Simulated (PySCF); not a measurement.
Deuteron quadrupole couplings in `C=C[PH2+]C(C)(C)C`

Compound: C6H14P (charge +1).
Z-matrix (Å and degrees, PBE0-D3(BJ)/def2-SVP geometry), rows numbered from 1:
```
C 
C   1  1.3370
P   2  1.7804  1  122.03
C   3  1.8385  2  115.18  1   116.93
C   4  1.5302  3  107.52  2   -60.97
C   4  1.5314  3  106.71  2   179.02
C   4  1.5315  3  107.50  2    59.30
H   1  1.0948  2  122.90  3     0.72
H   1  1.0947  2  120.40  3  -179.50
H   2  1.0957  1  121.68  3   179.65
H   3  1.4135  2  109.62  1  -120.28
H   3  1.4119  2  107.67  1    -6.17
H   5  1.1009  4  112.27  3   -61.98
H   5  1.1004  4  112.25  3    61.00
H   5  1.1008  4  108.44  3   179.60
H   6  1.1007  4  112.39  3   -62.22
H   6  1.1009  4  112.40  3    61.09
H   6  1.1010  4  108.37  3   179.40
H   7  1.1012  4  112.48  3    58.98
H   7  1.1007  4  108.33  3   177.29
H   7  1.1005  4  112.34  3   -64.53
```

Level: PBE0/pcSseg-1 (PySCF, non-relativistic); Q(2H) = 0.00286 b; rigid geometry, the same for H and D, with no vibrational averaging.

Question: Rank these positions by the coupling χzz of a deuteron there, largest first.
A. H10 (vinylic hydrogen)
B. H19 (methyl hydrogen)
C. H12 (P–H hydrogen)

Answer: A (197 kHz), B (192 kHz), C (112 kHz).

Tabulate Vzz, the asymmetry η and χzz = 234.96 MHz × Q × Vzz for every hydrogen position.

```csv
atom,bonded to,bond length (Å),Vzz (au),η,χzz (kHz)
H8,C1,1.095,0.2917,0.04,196
H9,C1,1.095,0.2911,0.02,196
H10,C2,1.096,0.2934,0.10,197
H11,P3,1.414,0.1649,0.02,111
H12,P3,1.412,0.1665,0.04,112
H13,C5,1.101,0.2861,0.04,192
H14,C5,1.100,0.2857,0.04,192
H15,C5,1.101,0.2858,0.04,192
H16,C6,1.101,0.2857,0.04,192
H17,C6,1.101,0.2856,0.04,192
H18,C6,1.101,0.2851,0.04,192
H19,C7,1.101,0.2851,0.04,192
H20,C7,1.101,0.2856,0.04,192
H21,C7,1.100,0.2870,0.04,193
```

Average by the element that carries the hydrogen.

on C: 193 kHz over 12 positions, mean bond length 1.099 Å; on P: 111 kHz over 2 positions, mean bond length 1.413 Å.

Isolated species at its PBE0-D3(BJ)/def2-SVP geometry (one conformer only). The small basis limits the accuracy of the gradients.

The PBE0/pcSseg-1 NMR shielding run behind this (21 atoms in its input) needed 34 s on one thread of Arm Neoverse V2, with a peak memory of 0.96 GiB. The host was shared, so the time is rough.
